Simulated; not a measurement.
All-electron atom: Eu I in [Kr] 4d10 4f7 5s2 5p5 6s2 7s1 (not the ground configuration).

Calculated with a radial shooting solver on a logarithmic mesh with Libxc functionals: scalar-relativistic Kohn-Sham, PBE, spin-polarised, spherical densities, finite nucleus; open shells are filled with parallel spins first (spin-orbit coupling, left out, can overturn this in heavy ions); Fermi nuclear charge, rms radius 5.1115 fm.

Energy parts (hartree):
| part | energy |
|---|---|
| total | -10842.7003 |
| kinetic | 11614.5773 |
| electron-nucleus | -26411.6247 |
| Hartree | 4196.4543 |
| exchange-correlation | -242.1073 |

Orbitals (lengths in bohr, moments of r in powers of bohr):
orbital  occ.  eigenvalue (hartree)   <1/r>      <r>
1s up       1             -1777.570   70.22  0.02232
1s down     1             -1777.568   70.22  0.02232
2s up       1             -292.1222   16.27  0.09512
2s down     1             -292.1196   16.27  0.09512
2p up       3             -260.3209   15.23  0.08389
2p down     3             -260.3179   15.23  0.08389
3s up       1             -64.51004   5.961   0.2497
3s down     1             -64.42295   5.967   0.2494
3p up       3             -54.61034   5.612   0.2481
3p down     3             -54.52339   5.618   0.2479
3d up       5             -41.36174   5.325   0.2261
3d down     5             -41.29462   5.331   0.2258
4s up       1             -13.10062   2.505   0.5664
4s down     1             -12.88844   2.505   0.5663
4p up       3              -9.84611   2.303   0.5999
4p down     3              -9.63422   2.303   0.5997
4d up       5              -5.31135   2.023   0.6549
4d down     5              -5.09893   2.022   0.6551
5s up       1              -1.97748  0.9735    1.360
5s down     1              -1.82487  0.9547    1.383
5p up       3              -1.18323  0.8269    1.579
5p down     2              -1.05968  0.8016    1.624
4f up       7              -0.44993   1.441   0.9200
6s up       1              -0.26222  0.3513    3.600
4f down     0              -0.25432   1.393   0.9850
6s down     1              -0.24300  0.3364    3.749
7s up       1              -0.05514  0.1295    9.345

The highest occupied level is 7s up at -1.500 eV. The configuration is held as typed, so some empty levels lie below it. The density falls to 0.001 e/bohr^3 at r = 4.94 bohr. The spin density at the nucleus is 7.28 e/bohr^3 (1s -0.42, 2s -0.63, 3s -14.08, 4s 1.37, 5s 13.19, 6s 3.69, 7s 4.16).

The run behind this took 0.45 s of wall time on one thread (processor not recorded).
